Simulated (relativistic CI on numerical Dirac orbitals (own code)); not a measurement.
Cf41+: sensitivity of the levels to the model

Base calculation: Dirac-Coulomb-Breit CI, KLI orbitals optimised for each configuration, a model potential for QED, unscaled Slater integrals.

Configuration list (outside the closed core [Ar] 3d10): 4s²4p⁶4d¹⁰4f¹¹, 4s²4p⁶4d⁹4f¹², 4s²4p⁶4d¹⁰4f¹⁰5s, 4s²4p⁶4d⁸4f¹³, 4s²4p⁶4d¹⁰4f⁹5s², 4s²4p⁶4d¹⁰4f¹⁰5p, 4s²4p⁵4d¹⁰4f¹², 4s²4p⁶4d¹⁰4f⁹5s5p, 4s²4p⁶4d¹⁰4f¹⁰5d, 4s²4p⁶4d¹⁰4f⁹5p², 4s²4p⁶4d⁹4f¹¹5s, 4s²4p⁶4d⁹4f¹⁰5s², 4s4p⁶4d¹⁰4f¹², 4s²4p⁴4d¹⁰4f¹³, 4s²4p⁵4d⁹4f¹³, 4s²4p⁶4d¹⁰4f¹⁰6s, 4p⁶4d¹⁰4f¹³, 4s4p⁶4d⁹4f¹³, 4s4p⁶4d¹⁰4f¹¹5s, 4s4p⁵4d¹⁰4f¹³, 4p⁶4d¹⁰4f¹²5s. Levels of other configurations are missing.

Variants: (1) valence Slater integrals scaled by 0.9; (2) Breit term removed; (3) QED terms removed. Shifts of the energy above 4s²4p⁶4d¹⁰4f¹¹ ⁴I°15/2, in cm⁻¹, for the lowest level and the first level of each name with at least 55 % of one term (blank where a level changes its place among those of its configuration and J or its character, or is not in the variant):

```csv
Level,Base,Δ(1),Δ(2),Δ(3)
4s²4p⁶4d¹⁰4f¹¹ ⁴I°15/2,0,0,0,0
4s²4p⁶4d¹⁰4f¹¹ ²D°5/2,109195,-9496,-4996,-13
4s²4p⁶4d¹⁰4f¹¹ ⁴I°13/2,131048,+987,+3188,-485
4s²4p⁶4d¹⁰4f¹¹ ⁴F°7/2,180956,-3724,+287,-474
4s²4p⁶4d¹⁰4f¹¹ ²K°15/2,190056,-5632,+4841,-465
4s²4p⁶4d¹⁰4f¹¹ ⁴G°9/2,204299,-5726,+399,-487
4s²4p⁶4d¹⁰4f¹¹ ²P°1/2,221531,-7192,-760,-478
4s²4p⁶4d¹⁰4f¹¹ ²I°13/2,229048,-8696,+4287,-488
4s²4p⁶4d¹⁰4f¹¹ ²L°17/2,245151,-11133,+6961,-476
4s²4p⁶4d¹⁰4f¹¹ ⁴D°7/2,245678,-9307,-392,-499
4s²4p⁶4d¹⁰4f¹¹ ⁴I°11/2,284179,-596,+6577,-952
4s²4p⁶4d¹⁰4f¹¹ ²G°7/2,318343,-13569,+1832,-657
4s²4p⁶4d¹⁰4f¹¹ ²K°13/2,347440,-7129,+8685,-953
4s²4p⁶4d¹⁰4f¹¹ ²L°15/2,375274,-9973,+10136,-962
4s²4p⁶4d¹⁰4f¹¹ ⁴D°1/2,385804,-9655,+3897,-969
4s²4p⁶4d¹⁰4f¹¹ ²F°5/2,406451,,-610,-552
4s²4p⁶4d¹⁰4f¹⁰5s ⁶I17/2,2353121,+4539,-10977,-12249
4s²4p⁶4d¹⁰4f¹⁰5s ⁶I15/2,2488097,+5350,-8104,-12721
```

At this charge energies of transitions that change n are usually good to better than 1 %, and those within a shell (Δn = 0) to a few per cent.

Ionisation energy from the two ground configurations alone: base 1958.76 eV; valence Slater integrals scaled by 0.9 1959.19 eV. The NIST ASD value (theoretical) is 1880 eV. The gap of more than 2 % comes from missing correlation, or from a tabulated value that is itself an estimate.

LS names give the leading component of a level, which can be under half, so a name can repeat, a term be missing and a line seem to break the LS rules.

Run times: 4 timed runs behind this needed 22 to 24 s of wall time each, on one thread (processor not recorded).
